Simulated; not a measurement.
Au(tfac)(C3H6) (C₈H₁₀AuF₃O₂). The state is a singlet with charge 0. Geometry PBE-D4/def2-SVP, basis def2-TZVP.

| run | HOMO (eV) | LUMO (eV) |
| --- | --- | --- |
| A | -7.72 | -0.44 |
| B | -5.95 | -2.33 |
| C | -5.76 | -2.46 |
| D | -6.35 | -1.99 |
| E | -6.80 | -1.55 |

In the def2 sets Au takes a core potential; there is no spin–orbit coupling.

Question: The runs used BHLYP, PBE, PBE0, r2SCAN, r2SCANh. Estimate which is which.

Answer: A BHLYP (50 % exact exchange); B r2SCAN (0 % exact exchange); C PBE (0 % exact exchange); D r2SCANh (10 % exact exchange); E PBE0 (25 % exact exchange). Exact exchange lowers occupied and raises empty levels; among semilocal functionals meta-GGAs tend to open the gap a little, and such runs are hard to tell apart. The gap grows from 3.30 eV (PBE) to 7.28 eV (BHLYP).

Time and hardware: 5 timed runs behind this (inputs of 24 atoms) took 17 to 48 s of wall time each (median 37 s), on 6 threads of Intel Xeon at 2.5 GHz. Of these: PBE-D4/def2-TZVP single point, 17 s. The hosts were shared with other jobs. The program was a development build.
